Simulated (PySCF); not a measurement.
Method: B3LYP-D3(BJ)/def2-TZVP // TPSS-D3(BJ)/def2-SVP (PySCF). All species are isolated molecules in the gas phase. One relaxed conformer stands for a flexible species; it need not be the lowest. B3LYP has the VWN-RPA correlation part, as in Gaussian. 

Reference species: [Cu(H2O)(H)] (neutral, multiplicity 1).

```yaml
HOMO–LUMO gap: 4.60 eV
charge on the central atom (meta-Löwdin): 0.18 e
coordination_number: 2
LUMO: -1.21 eV
```

Changed species: [Cu(CO)(CH3)] (L = CO, X = CH3; the reference has L = H2O, X = H).

### Question
What does the change do to the HOMO–LUMO gap, charge on the central atom (meta-Löwdin), coordination number and LUMO?

### Answer
the HOMO–LUMO gap decreases by 0.66 eV, to 3.94 eV; the charge on the central atom (meta-Löwdin) goes up by 0.32 e, to 0.50 e; the coordination number hardly moves; the LUMO falls by 1.30 eV, to -2.51 eV.
